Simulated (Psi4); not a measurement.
H$_{3}$Si$_{2}$, charge +1, singlet, geometry from GFN2-xTB (a state made from the parent by changing its charge); B3LYP/6-31G in Psi4.

Here is a job for Psi4.
```
memory 2 GB

molecule mol {
1 1
  Si    1.070506   -0.624528    0.041337
  Si   -0.945683    0.497519   -0.028809
  H     2.025848    0.517458   -0.115249
  H    -1.737688    1.747244   -0.124543
  H    -2.035677   -0.486568    0.064397
}

set basis 6-31g
set reference rks

energy('b3lyp')
print_variables()
```

What the program printed (banner, timings and long lists left out):

```
   => Loading Basis Set <=

    Name: 6-31G
    Role: ORBITAL
    Keyword: BASIS

         ---------------------------------------------------------
                                   SCF
               by Justin Turney, Rob Parrish, Andy Simmonett
                          and Daniel G. A. Smith
                              RKS Reference
         ---------------------------------------------------------

  ==> Geometry <==

    Molecular point group: c1
    Full point group: C1

    Geometry (in Angstrom), charge = 1, multiplicity = 1:

       Center              X                  Y                   Z               Mass
    ------------   -----------------  -----------------  -----------------  -----------------
         SI           1.041156204446    -0.594664431046     0.038391334784    27.976926534650
         SI          -0.975032795554     0.527382568954    -0.031754665216    27.976926534650
         H            1.996498204446     0.547321568954    -0.118194665216     1.007825032230
         H           -1.767037795554     1.777107568954    -0.127488665216     1.007825032230
         H           -2.065026795554    -0.456704431046     0.061451334784     1.007825032230

  Running in c1 symmetry.

  Rotational constants: A =      3.70621  B =      0.19760  C =      0.18760 [cm^-1]
  Rotational constants: A = 111109.29453  B =   5923.86010  C =   5624.18236 [MHz]
  Nuclear repulsion =   67.292338298148294

  Charge       = 1
  Multiplicity = 1
  Electrons    = 30
  Nalpha       = 15
  Nbeta        = 15

  ==> Algorithm <==

  SCF Algorithm Type is DF.
  DIIS enabled.
  MOM disabled.
  Fractional occupation disabled.
  Guess Type is SAD.
  Energy threshold   = 1.00e-06
  Density threshold  = 1.00e-06
  Integral threshold = 1.00e-12

  ==> Primary Basis <==

  Basis Set: 6-31G
    Blend: 6-31G
    Number of shells: 20
    Number of basis functions: 32
    Number of Cartesian functions: 32
    Spherical Harmonics?: false
    Max angular momentum: 1

  ==> DFT Potential <==

   => LibXC <=

    Version 7.1.2
    S. Lehtola, C. Steigemann, M. J. T. Oliveira, and M. A. L. Marques,  SoftwareX 7, 1–5 (2018) (10.1016/j.softx.2017.11.002)

   => Composite Functional: B3LYP <=

    B3LYP Hyb-GGA Exchange-Correlation Functional

    P. J. Stephens, F. J. Devlin, C. F. Chabalowski, and M. J. Frisch,  J. Phys. Chem. 98, 11623 (1994) (10.1021/j100096a001)

    Deriv               =              1
    GGA                 =           TRUE
    Meta                =          FALSE

    Exchange Hybrid     =           TRUE
    MP2 Hybrid          =          FALSE

   => Exchange Functionals <=

    0.0800   Slater exchange
    0.7200         Becke 88

   => Exact (HF) Exchange <=

    0.2000               HF

   => Correlation Functionals <=

    0.1900   Vosko, Wilk & Nusair (VWN5_RPA)
    0.8100   Lee, Yang & Parr

   => LibXC Density Thresholds  <==

    XC_HYB_GGA_XC_B3LYP:  1.00E-15

   => Molecular Quadrature <=

    Radial Scheme          =       TREUTLER
    Pruning Scheme         =           NONE
    Nuclear Scheme         =       TREUTLER

    Blocking Scheme        =         OCTREE
    BS radius alpha        =              1
    Pruning alpha          =              1
    Radial Points          =             75
    Spherical Points       =            302
    Total Points           =         108215
    Total Blocks           =            861
    Max Points             =            256
    Max Functions          =             31
    Weights Tolerance      =       1.00E-15

   => Loading Basis Set <=

    Name: (6-31G AUX)
    Role: JKFIT
    Keyword: DF_BASIS_SCF

  ==> Integral Setup <==

  SCF_SUBTYPE=INCORE selected. In-core MEM_DF algorithm will be used.
  Using in-core AOs.

  ==> MemDFJK: Density-Fitted J/K Matrices <==

    J tasked:                   Yes
    K tasked:                   Yes
    wK tasked:                   No
    Algorithm:                 Core
    Schwarz Cutoff:           1E-12
    Mask sparsity (%):       0.3906
    Fitting Condition:        1E-10

   => Auxiliary Basis Set <=

  Basis Set: (6-31G AUX)
    Blend: CC-PVDZ-JKFIT
    Number of shells: 99
    Number of basis functions: 335
    Number of Cartesian functions: 335
    Spherical Harmonics?: false
    Max angular momentum: 3

  Minimum eigenvalue in the overlap matrix is 1.3884490832E-02.
  Reciprocal condition number of the overlap matrix is 3.7391260454E-03.
    Using symmetric orthogonalization.

  ==> Pre-Iterations <==

  SCF Guess: Superposition of Atomic Densities via on-the-fly atomic UHF (no occupation information).

   -------------------------
    Irrep   Nso     Nmo
   -------------------------
     A         32      32
   -------------------------
    Total      32      32
   -------------------------

  ==> Iterations <==

                           Total Energy        Delta E     RMS |[F,P]|

   @DF-RKS iter SAD:  -580.21171541676074   -5.80212e+02   0.00000e+00
   @DF-RKS iter   1:  -580.31891237999616   -1.07197e-01   3.23667e-03 DIIS/ADIIS
   @DF-RKS iter   2:  -580.32410922601764   -5.19685e-03   1.86494e-03 DIIS/ADIIS
   @DF-RKS iter   3:  -580.32793695455712   -3.82773e-03   5.61298e-04 DIIS/ADIIS
   @DF-RKS iter   4:  -580.32832220303624   -3.85248e-04   3.89144e-05 DIIS
   @DF-RKS iter   5:  -580.32832379425395   -1.59122e-06   1.30136e-05 DIIS
   @DF-RKS iter   6:  -580.32832397883226   -1.84578e-07   8.65520e-07 DIIS
  Energy and wave function converged.

  ==> Post-Iterations <==

   Electrons on quadrature grid:
      Ntotal   =   29.9999955080 ; deviation = -4.492e-06

    Orbital Energies [Eh]
    ---------------------

    Doubly Occupied:

[...]
    Virtual:

[...]
    Final Occupation by Irrep:
              A
    DOCC [    15 ]
    NA   [    15 ]
    NB   [    15 ]

  @DF-RKS Final Energy:  -580.32832397883226

   => Energetics <=

    Nuclear Repulsion Energy =             67.2923382981482945
    One-Electron Energy =                -929.8297275102846697
    Two-Electron Energy =                 316.5722792852308203
    DFT Exchange-Correlation Energy =     -34.3632140519268319
    Empirical Dispersion Energy =           0.0000000000000000
    VV10 Nonlocal Energy =                  0.0000000000000000
    Total Energy =                       -580.3283239788324863

Computation Completed

Properties will be evaluated at   0.000000,   0.000000,   0.000000 [a0]

Properties computed using the SCF density matrix

 Multipole Moments:

 ------------------------------------------------------------------------------------
     Multipole            Electronic (a.u.)      Nuclear  (a.u.)        Total (a.u.)
 ------------------------------------------------------------------------------------

 L = 1.  Multiply by 2.5417464519 to convert [e a0] to [Debye]
 Dipole X            :          1.3014361           -1.7193459           -0.4179098
 Dipole Y            :         -1.1544587            1.7494681            0.5950094
 Dipole Z            :          0.1099530           -0.1725672           -0.0626142
 Magnitude           :                                                    0.7297981

 ------------------------------------------------------------------------------------

  Variable Map:
  ----------------------------------------------------------------------------
[...]
  Array Variable Map:
  ----------------------------------------------------------------------------
[...]
[...]
```
